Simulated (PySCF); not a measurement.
Isomers of C7H7N3, mass 133.064 u with the commonest isotopes. The calculation used PBE0/pcSseg-1 in PySCF (dipole) on a GFN2-xTB geometry, gas phase. One conformer each, none proved a minimum here; rigid rotors.

Question: Order these by rotational constant A, largest first.
A. 2-methylbenzotriazole (`c1c2nn(C)nc2ccc1`)
B. `[CH3:1][CH2:2][C@H:3]([C:4]#[N:5])[CH:6]([C:7]#[N:8])[C:9]#[N:10]` with C1–C2–C3–C4 -65°, C2–C3–C6–C7 -66°
C. `n1c2ccc(cc2n[nH]1)C`
D. `[CH:1]#[C:2][CH2:3][n:4]1[n:5][cH:6][c:7]([CH:8]=[CH2:9])[n:10]1` with C2–C3–N4–N5 89°, C6–C7–C8–C9 2°
E. `[CH:1]#[C:2][c:3]1[n:4][n:5][cH:6][n:7][c:8]1[CH2:9][CH3:10]` with N7–C8–C9–C10 -101°
F. `[CH2:1]=[CH:2][CH2:3][n:4]1[cH:5][cH:6][c:7]([C:8]#[N:9])[n:10]1` with C1–C2–C3–N4 -124°, C2–C3–N4–C5 84°

Answer: F (4114 MHz), A (3977 MHz), D (3859 MHz), C (3601 MHz), E (1950 MHz), B (1627 MHz).

Question: Order these by out-of-plane moment Σ m c² = (Ia + Ib − Ic)/2, smallest first.
A. `[CH3:1][CH2:2][C@H:3]([C:4]#[N:5])[CH:6]([C:7]#[N:8])[C:9]#[N:10]` with C1–C2–C3–C4 -65°, C2–C3–C6–C7 -66°
B. `CC1=CC2=NNN=C2C=C1`
C. `[CH:1]#[C:2][c:3]1[n:4][n:5][cH:6][n:7][c:8]1[CH2:9][CH3:10]` with N7–C8–C9–C10 -101°
D. `[CH2:1]=[CH:2][CH2:3][n:4]1[cH:5][cH:6][c:7]([C:8]#[N:9])[n:10]1` with C1–C2–C3–N4 -124°, C2–C3–N4–C5 84°
E. `[CH:1]#[C:2][CH2:3][n:4]1[n:5][cH:6][c:7]([CH:8]=[CH2:9])[n:10]1` with C2–C3–N4–N5 89°, C6–C7–C8–C9 2°

Answer: B (1.56 u·Å²), C (21.68 u·Å²), D (32.96 u·Å²), E (45.69 u·Å²), A (91.40 u·Å²).

Question: Order these by rotational constant B, smallest first.
A. `[CH2:1]=[CH:2][CH2:3][n:4]1[cH:5][cH:6][c:7]([C:8]#[N:9])[n:10]1` with C1–C2–C3–N4 -124°, C2–C3–N4–C5 84°
B. `[CH:1]#[C:2][c:3]1[n:4][n:5][cH:6][n:7][c:8]1[CH2:9][CH3:10]` with N7–C8–C9–C10 -101°
C. `[CH3:1][CH2:2][C@H:3]([C:4]#[N:5])[CH:6]([C:7]#[N:8])[C:9]#[N:10]` with C1–C2–C3–C4 -65°, C2–C3–C6–C7 -66°
D. `[CH:1]#[C:2][CH2:3][n:4]1[n:5][cH:6][c:7]([CH:8]=[CH2:9])[n:10]1` with C2–C3–N4–N5 89°, C6–C7–C8–C9 2°

Answer: A (684.7 MHz), D (722.2 MHz), C (1081 MHz), B (1362 MHz).

```csv
SMILES,point group,Ia (u·Å²),Ib (u·Å²),Ic (u·Å²),κ,μa (D),μb (D),μc (D)
CC[C@H](C#N)C(C#N)C#N,C1,310.59,467.58,595.37,-0.40,0.92,2.77,1.46
C=CCn1ccc(C#N)n1,C1,122.85,738.11,795.04,-0.97,6.20,2.94,0.37
Cc1ccc2n[nH]nc2c1,Cs,140.33,470.79,608.00,-0.83,0.61,0.02,0.00
C#CCn1ncc(C=C)n1,C1,130.97,699.73,739.32,-0.98,0.11,0.03,0.19
Cn1nc2ccccc2n1,–,127.08,472.70,596.61,-0.86,0.84,0.02,0.01
C#Cc1nncnc1CC,C1,259.19,371.14,586.95,-0.08,3.04,1.90,0.54
```

Cost: 6 timed runs behind this (PBE0/pcSseg-1 NMR shielding; inputs of 17 atoms) took 27 s to 2 min of wall time each (median 78 s), on one thread of Arm Neoverse V1 or Arm Neoverse V2 (where recorded). Some hosts were shared with other jobs, which can slow a run.
